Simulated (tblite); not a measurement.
Start geometry of `C[N+]1=CSC(OC(F)F)=C1` from a force field or distance geometry (Å):
```
atom  x, y, z in Å
C1    -2.8530   -0.2548    0.2022
N2    -1.4240    0.0991    0.2851
C3    -1.0103    1.0770    1.0967
S4     0.8203    1.3173    1.0129
C5     0.7871   -0.1284   -0.2152
O6     1.9090   -0.6799   -0.8715
C7     3.2123   -0.1543   -0.6101
F8     3.7344    0.4146   -1.7535
F9     4.0575   -1.0902   -0.0545
C10   -0.5106   -0.5370   -0.3833
H11   -2.9555   -1.2011    0.7706
H12   -3.0127   -0.4585   -0.8756
H13   -3.4526    0.5874    0.5869
H14   -1.6313    1.7147    1.7337
H15    3.0639    0.6755    0.1337
H16   -0.7421   -1.3726   -1.0696
```

Task: What comes out of this run: tblite, GFN2-xTB geometry optimisation, gas phase?

Result: 
```
atom  x, y, z in Å
C1    -2.7725   -0.2467    0.3052
N2    -1.3995    0.1084    0.0468
C3    -0.9996    1.3045   -0.3349
S4     0.6735    1.4309   -0.5482
C5     0.8371   -0.2388   -0.0817
O6     2.0001   -0.9123   -0.0202
C7     3.1716   -0.2144   -0.1426
F8     3.2511    0.7347    0.8036
F9     3.2151    0.4333   -1.3193
C10   -0.3815   -0.7814    0.1994
H11   -3.0348   -1.1471   -0.2503
H12   -3.4335    0.5632    0.0058
H13   -2.9131   -0.4446    1.3692
H14   -1.6718    2.1280   -0.4968
H15    4.0129   -0.9150   -0.0586
H16   -0.5628   -1.7937    0.5112
```

The energy falls by 1.474 eV over 193 L-BFGS steps, the largest force on an atom goes from 4.17 to 0.008 eV/Å, and the atoms move by 1.325 Å rms after alignment. Among the bonds, C3–S4 and S4–C5 change most and about equally (-0.157 to -0.156 Å). Bonds longer at the end by more than 0.005 Å: 1 of 16; shorter: 15. Among the angles that change most is H11–C1–H13, from 115.0° to 108.4°. Among the dihedrals that turn most is C5–O6–C7–H15, from 0° to 179°. Rotational constants go from 2611, 563.0, 511.4 to 2951, 717.7, 643.9 MHz. The orientation of the end geometry is arbitrary; only internal coordinates are fixed.

Its GFN2-xTB frequencies are all real (lowest 22 cm⁻¹). 2 starts were optimised and ended at 0.00 and 5.52 kcal/mol (GFN2-xTB); the lowest of these is shown.

One conformer stands for the species.

These are computed values.

Wall times with 16 atoms in the input: GFN2-xTB harmonic vibrations run, 0.37 s; GFN2-xTB geometry optimisation, 0.85 s. They ran on one thread of AMD EPYC 9R45. Each time covers all that its run computed. The hosts were shared, so the times are rough.
